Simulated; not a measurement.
No65+, configuration [Kr] 4d1 (the NIST ground configuration).

Calculated with a radial shooting solver on a logarithmic mesh with Libxc functionals: scalar-relativistic Kohn-Sham, PBE, spin-polarised, spherical densities, point nucleus; open shells are filled with parallel spins first (spin-orbit coupling, left out, can overturn this in heavy ions).

Energy parts (hartree):
total: -32965.1905
kinetic: 41878.7834
electron-nucleus: -79862.3068
Hartree: 5423.8403
exchange-correlation: -405.5074

Orbitals (lengths in bohr, moments of r in powers of bohr):
orbital  occ.  eigenvalue (hartree)      <r>       <r^4>
1s up       1             -5678.169  0.01157   1.093e-07
1s down     1             -5678.168  0.01157   1.093e-07
2s up       1             -1225.079  0.04852  0.00001410
2s down     1             -1225.013  0.04852  0.00001410
2p up       3             -1002.345  0.04685  0.00001462
2p down     3             -1002.285  0.04685  0.00001462
3s up       1             -422.6528   0.1243   0.0004709
3s down     1             -422.6167   0.1243   0.0004707
3p up       3             -361.5899   0.1305   0.0006036
3p down     3             -361.5493   0.1305   0.0006031
3d up       5             -319.2449   0.1189   0.0004582
3d down     5             -319.1845   0.1189   0.0004579
4s up       1             -201.2766   0.2486    0.006729
4s down     1             -201.0846   0.2485    0.006731
4p up       3             -178.8683   0.2646    0.008839
4p down     3             -178.6787   0.2646    0.008847
4d up       1             -162.0009   0.2622    0.008983
4d down     0             -161.8115   0.2622    0.008993
5s up       0             -117.0603   0.4213     0.05274
5s down     0             -116.9714   0.4214     0.05282
5p up       0             -106.7214   0.4471     0.06780
5p down     0             -106.6384   0.4472     0.06789

The highest occupied level is 4d up at -4408.3 eV. For comparison, the ionisation energy in NIST's Atomic Spectra Database is 4500 eV (theoretical). In exact Kohn-Sham theory the highest level is minus the ionisation energy, but local and semilocal functionals leave it too shallow, through self-interaction and a potential that decays too fast; potentials with the right tail come closer.

Cost: the calculation behind this needed 0.18 s of wall time on one thread (processor not recorded).
